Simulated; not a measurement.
The numbers below are computed, except where a source is named.
The mean radii <r> (bohr) of the occupied orbitals of an atom or ion are listed with their occupations. Level of theory: scalar-relativistic Kohn-Sham, r2SCAN, spin-polarised, spherical densities, finite nucleus; meta-GGA in the generalised Kohn-Sham scheme; Fermi nuclear charge, rms radius of each element as measured or else 0.836 A^(1/3) + 0.57 fm (a radial shooting solver on a logarithmic mesh with Libxc functionals).

orbital  occ.      <r>
1s down     1  0.01366
1s up       1  0.01366
2s up       1  0.05732
2s down     1  0.05731
2p up       3  0.05340
2p down     3  0.05340
3s up       1   0.1477
3s down     1   0.1477
3p up       3   0.1520
3p down     3   0.1520
3d up       5   0.1383
3d down     5   0.1383
4s up       1   0.3197
4s down     1   0.3198
4p up       3   0.3438
4p down     3   0.3438
4d up       5   0.3565
4d down     5   0.3565
4f up       7   0.3520
4f down     7   0.3516
5s up       1   0.6560
5s down     1   0.6543
5p up       3   0.7251
5p down     3   0.7239
5d up       5   0.8115
5d down     2   0.8116

Name the element and its charge. Open shells, if any, are filled with parallel spins first.

Answer. Z = 92, uranium, charge +17: U17+ in [Xe] 4f14 5d7. The 1s radius gives Z: for a bare nucleus <r> = (2 gamma + 1)/(2Z) with gamma = sqrt(1 - (Z/c)^2), 0.01349 bohr for Z = 92, and screening makes it slightly larger (0.01366 here). The occupations add up to 75, and the charge is Z minus that.

Run time: the calculation behind this took 0.23 s of wall time on one thread (processor not recorded).
